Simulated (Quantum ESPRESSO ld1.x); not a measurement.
Species: the actinium ion Ac2+. Configuration: [Rn] 5f1 (not the ground configuration).

All-electron calculation, scalar-relativistic Kohn-Sham, LDA (Slater exchange, Perdew-Wang correlation), spin-polarised, spherical densities, point nucleus; open shells are filled with parallel spins first. Program: ld1.x of Quantum ESPRESSO 7.5.

Energy parts (hartree):
| part | energy |
|---|---|
| total | -25690.090 |
| kinetic | 29842.278 |
| electron-nucleus | -64706.317 |
| Hartree | 9605.655 |
| exchange-correlation | -431.706 |

Orbitals (lengths in bohr, moments of r in powers of bohr; r(90%) holds 90 % of the orbital's charge):
1s up: occ. 1; eigenvalue (hartree) -3934.1372; <r> 0.01432; r(90%) 0.0264
1s down: occ. 1; eigenvalue (hartree) -3934.1372; <r> 0.01432; r(90%) 0.0264
2s up: occ. 1; eigenvalue (hartree) -726.5874; <r> 0.06019; r(90%) 0.0939
2s down: occ. 1; eigenvalue (hartree) -726.5873; <r> 0.06019; r(90%) 0.0939
2p up: occ. 3; eigenvalue (hartree) -610.1557; <r> 0.05564; r(90%) 0.0910
2p down: occ. 3; eigenvalue (hartree) -610.1557; <r> 0.05564; r(90%) 0.0910
3s up: occ. 1; eigenvalue (hartree) -181.4160; <r> 0.1553; r(90%) 0.228
3s down: occ. 1; eigenvalue (hartree) -181.4143; <r> 0.1553; r(90%) 0.228
3p up: occ. 3; eigenvalue (hartree) -148.8296; <r> 0.1588; r(90%) 0.238
3p down: occ. 3; eigenvalue (hartree) -148.8279; <r> 0.1588; r(90%) 0.238
3d up: occ. 5; eigenvalue (hartree) -119.1415; <r> 0.1443; r(90%) 0.223
3d down: occ. 5; eigenvalue (hartree) -119.1402; <r> 0.1443; r(90%) 0.223
4s up: occ. 1; eigenvalue (hartree) -45.2894; <r> 0.3378; r(90%) 0.483
4s down: occ. 1; eigenvalue (hartree) -45.2881; <r> 0.3378; r(90%) 0.483
4p up: occ. 3; eigenvalue (hartree) -34.6344; <r> 0.3628; r(90%) 0.524
4p down: occ. 3; eigenvalue (hartree) -34.6332; <r> 0.3628; r(90%) 0.524
4d up: occ. 5; eigenvalue (hartree) -23.4410; <r> 0.3776; r(90%) 0.559
4d down: occ. 5; eigenvalue (hartree) -23.4397; <r> 0.3775; r(90%) 0.559
4f up: occ. 7; eigenvalue (hartree) -11.3888; <r> 0.3788; r(90%) 0.590
4f down: occ. 7; eigenvalue (hartree) -11.3870; <r> 0.3788; r(90%) 0.590
5s up: occ. 1; eigenvalue (hartree) -9.9882; <r> 0.7138; r(90%) 1.01
5s down: occ. 1; eigenvalue (hartree) -9.9818; <r> 0.7135; r(90%) 1.01
5p up: occ. 3; eigenvalue (hartree) -6.7658; <r> 0.8053; r(90%) 1.15
5p down: occ. 3; eigenvalue (hartree) -6.7570; <r> 0.8049; r(90%) 1.15
5d up: occ. 5; eigenvalue (hartree) -3.2851; <r> 0.9644; r(90%) 1.41
5d down: occ. 5; eigenvalue (hartree) -3.2730; <r> 0.9636; r(90%) 1.41
5f up: occ. 1; eigenvalue (hartree) -0.3774; <r> 1.965; r(90%) 3.34
5f down: occ. 0; eigenvalue (hartree) -0.3626; <r> 1.983; r(90%) 3.38
6s up: occ. 1; eigenvalue (hartree) -1.8783; <r> 1.609; r(90%) 2.29
6s down: occ. 1; eigenvalue (hartree) -1.8615; <r> 1.610; r(90%) 2.29
6p up: occ. 3; eigenvalue (hartree) -1.1368; <r> 1.986; r(90%) 2.86
6p down: occ. 3; eigenvalue (hartree) -1.1214; <r> 1.989; r(90%) 2.87

The highest occupied level is 5f up at -10.270 eV. The density falls to 0.001 e/bohr^3 at r = 3.95 bohr. Spin moment in Bohr magnetons: 1. Summed over all electrons, <r^2> = 59.08 bohr^2, which gives a Langevin (diamagnetic) susceptibility term of -46.8 x 10^-6 cm^3/mol.

The calculation behind this took 0.97 s of wall time on one thread (processor not recorded).
